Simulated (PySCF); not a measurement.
**Ionisation energy of U⁸⁷⁺ by level of theory**

U⁸⁷⁺ [He] 2s2 2p1 (2P) → U⁸⁸⁺ [He] 2s2 (1S), as a difference of total energies. Computed with PySCF 2.14 in an uncontracted even-tempered set (18 s from 75 bohr⁻², ratio 2.2; 13 p from 97 bohr⁻², ratio 2.2; 5 d from 360 bohr⁻², ratio 2.4; 5 f from 530 bohr⁻², ratio 2.4; 4 g from 800 bohr⁻², ratio 2.4), with the spin-free X2C one-electron Hamiltonian (Gaussian nucleus). Correlated levels: nothing frozen; virtual orbitals above 40 to 60 times the deepest correlated orbital energy dropped. The calculations carry no spin-orbit coupling.

```csv
method,ionisation energy (eV)
UHF,28742.3
LDA,28727.4
PBE,28745.0
PBE0,28744.5
r2SCAN,28750.0
BHandHLYP,28746.0
B2PLYP,28745.5
MP2 (all electrons),28742.6
SCS-MP2 (all electrons),28742.4
```

A first-order spin-orbit estimate (lowest level to lowest level, LS coupling) adds 2397.3 eV.

For this ion Breit and QED terms and the two-electron picture change, all absent here, outweigh the differences among the correlated methods.

First order in ζ underestimates the shift of j = l − 1/2 levels at high Z.

For comparison: 31640 ± 250 eV (theoretical estimate listed by NIST; NIST Atomic Spectra Database, ionization energies).
